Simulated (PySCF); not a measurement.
Computed properties of BFGeH₄O, SMILES O[B](F)[GeH3]

B(F)(GeH3)(OH) (BFGeH4O), SMILES O[B](F)[GeH3]. Coordinates come from a PBE0-D3(BJ)/def2-SVP optimisation. This is a generated structure with no PubChem entry under its InChIKey; it may be hypothetical. Other conformers were not sampled. All values are computed for the isolated molecule unless a solvent is named; none is compared with measurement here.

**Structure.** The optimised structure has Cs symmetry. All 18 harmonic modes at PBE0-D3(BJ)/def2-SVP (PySCF) are real, so it is a minimum. With heavy atoms numbered as in [B:1]([F:2])([GeH3:3])[OH:7], the shortest bond between them is B1–F2 at 1.337 Å and the longest B1–Ge3 at 2.072 Å.

**Vibrations.** The strongest infrared lines (harmonic, unscaled, degenerate partners summed) lie at 1436 cm⁻¹ (271 km/mol, B 70 %, O 24 %), 1274 cm⁻¹ (213 km/mol, B 64 %, F 15 %, H 15 %), 815 cm⁻¹ (140 km/mol, H 97 %). The softest mode is at 31 cm⁻¹ and the zero-point energy is 28.3 kcal/mol.

**Electronic structure.** HF/def2-TZVP (PySCF) places the frontier levels at -11.75 and 2.92 eV, a gap of 14.67 eV, and gives a dipole moment of 1.43 D and a mean polarisability of 45.3 bohr³. PBE/def2-TZVP (PySCF) at the same geometry gives -7.37 and -1.35 eV, so its gap is 8.65 eV narrower. An orbital gap is neither the optical nor the fundamental gap.

**Excitations.** TDDFT-B3LYP/def2-SVPD (PySCF) has S1 at 6.78 eV (183 nm, f = 0.028, weak); the most intense of the 10 singlets computed lies at 7.32 eV (f = 0.14). T1 (TDA) is at 5.63 eV. TDDFT-PBE/def2-SVPD (PySCF) puts S1 at 6.48 eV. No vertical singlet excitation falls in the visible range (under 3.1 eV).

**NMR.** GIAO shifts at KT2/pcSseg-1 (PySCF) (non-relativistic, atoms alike by connectivity averaged): ¹H from 3.7 to 5.2 ppm against TMS; ¹⁹F at -70.7 ppm against CFCl3; ¹¹B at 18.7 ppm against BF3.
